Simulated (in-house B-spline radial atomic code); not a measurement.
## B97-1 excitations of Db⁵⁺

Method: B97-1. Computed with a B-spline radial code for spherical atoms: linear response of the closed shell [Rn] 5f14 with the functional's adiabatic kernel; scalar-relativistic (spin-free one-electron X2C), finite nucleus, no spin-orbit coupling, no double excitations, S, P, D and F terms only; shells from n = 4 respond. Only terms of natural parity with L up to 3 were computed.

Spin-orbit coupling is strong here, so these LS terms don't match observed levels.

Command:
```bash
python run_td.py task.json out
```
Settings (radii: box in bohr, nucleus in fm):
```
Z                        105
electrons                100
configuration            [Rn] 5f14
hamiltonian              x2c
method                   b97_1
box_radius               16.35
rms_radius               5.95995
intervals                69
```

Cost of the run: 4.9 s on 1 thread of AMD EPYC 9R45 96-Core Processor (Zen 5) (shared host).

The lowest states, in the order of their Tamm-Dancoff energies; the method's threshold (minus the highest occupied level) is 78.92 eV. Labels give the largest channel, * marks a mixed state, and oscillator strengths are full-response dipole values. Semilocal kernels can invert the small singlet-triplet splittings of Rydberg terms. Energies in eV:

```json
{"state": "5f → 6d 3P", "full response": "26.572", "Tamm-Dancoff": "26.631", "oscillator strength": "-"}
{"state": "5f → 6d 3F", "full response": "27.231", "Tamm-Dancoff": "27.259", "oscillator strength": "-"}
{"state": "5f → 6d 1F", "full response": "27.913", "Tamm-Dancoff": "27.922", "oscillator strength": "-"}
{"state": "5f → 6d 1P", "full response": "?", "Tamm-Dancoff": "?", "oscillator strength": "?"}
{"state": "5f → 7s 3F", "full response": "29.972", "Tamm-Dancoff": "29.978", "oscillator strength": "-"}
{"state": "5f → 7s 1F", "full response": "30.15", "Tamm-Dancoff": "30.16", "oscillator strength": "-"}
{"state": "6p → 6d 3P", "full response": "39.06", "Tamm-Dancoff": "39.13", "oscillator strength": "-"}
{"state": "6p → 6d 3F", "full response": "?", "Tamm-Dancoff": "?", "oscillator strength": "-"}
{"state": "6p → 6d 1F", "full response": "41.06", "Tamm-Dancoff": "41.10", "oscillator strength": "-"}
{"state": "5f → 7p 3D", "full response": "41.77", "Tamm-Dancoff": "41.77", "oscillator strength": "-"}
```

Where does 6p → 6d 3F lie?

At 39.50 eV in full response, 39.56 eV in Tamm-Dancoff.

Where does 5f → 6d 1P lie?

At 29.193 eV in full response, 29.451 eV in Tamm-Dancoff, oscillator strength 0.322.

How large is the singlet-triplet splitting of 5f → 6d (F terms) in Tamm-Dancoff?

0.663 eV, from the unrounded values.

What polarisabilities and dispersion coefficient does the method give?

Dipole 3.563 bohr³, quadrupole 5.063 bohr⁵, C6 21.2 hartree·bohr⁶ for two such species.
